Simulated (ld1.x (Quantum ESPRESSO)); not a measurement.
# BLYP TM dataset for Mg (Z = 12), scalar-relativistic all-electron reference.

Mg (Z = 12), norm-conserving Troullier–Martins (Kleinman–Bylander form), made with ld1.x (Quantum ESPRESSO) 7.5 (BLYP, scalar-relativistic). Core [He], reference 2s2 2p6 3s2 3p0. Waves: 2s (bound): rc 0.60 bohr; 3d channel at 0.5 Ry: rc 1.00 bohr; 2p (bound): rc 1.20 bohr. Local part: the p channel. Core correction: Bessel-smoothed model core inside 0.55 bohr.

Occupied shells without a wave of their own: 3s. They enter only through the test configuration that unscreens the potential, and ld1.x also counts them in the model core charge.

All-electron outer shells of the reference configuration (BLYP, scalar-relativistic, ld1.x):

| shell | level (eV) | outermost node (bohr) | outermost maximum (bohr) |
| --- | --- | --- | --- |
| 1s | -1260.68 | – | 0.09 |
| 2s | -79.58 | 0.18 | 0.54 |
| 2p | -46.53 | – | 0.48 |
| 3s | -4.57 | 0.90 | 2.50 |
| 3p | -1.20 | 0.96 | 3.54 |

Q: Does the generator finish with these settings?

A: Yes, a potential is produced.

Q: Estimate the cutoffs (Ry, on a coarse ladder) from which the occupation-weighted sum of valence levels, in a spherical-Bessel basis at the reference potential, stays within 10 and 1 mRy of its value at 400 Ry.

A: 300 Ry and over 300 Ry.

Q: What does a ghost test show?

A: No extra level below or beside the all-electron valence levels (s, d, p, f tested).

Q: Which valence shell sets the plane-wave cutoff?

A: 2s: its level needs over 300 Ry to come within 1 mRy, against 160 Ry for 3s.

Q: Tests: 2s2 2p6 3s1 3p0; 2s2 2p6 3s0 3p0; 2s2 2p6 3s1.5 3p0; 2s2 2p6 3s0 3p2; 2s2 2p6 3s1 3p1; 2s1 2p6 3s2 3p0; 2s2 2p5 3s2 3p0. Which has the largest error in its energy relative to the reference configuration, and how large is it?

A: 2s1 2p6 3s2 3p0, with -428 meV (all-electron minus pseudo) on +91.24 eV.

ld1.x takes every shell without a wave as core, so the model core holds the 3s electrons as well and exchange and correlation see them twice. This cancels in the reference configuration, but the file is broken for other ones, and its errors say nothing about a proper core correction.

The calculation behind this took 14 s (wall time) on one thread (processor not recorded).
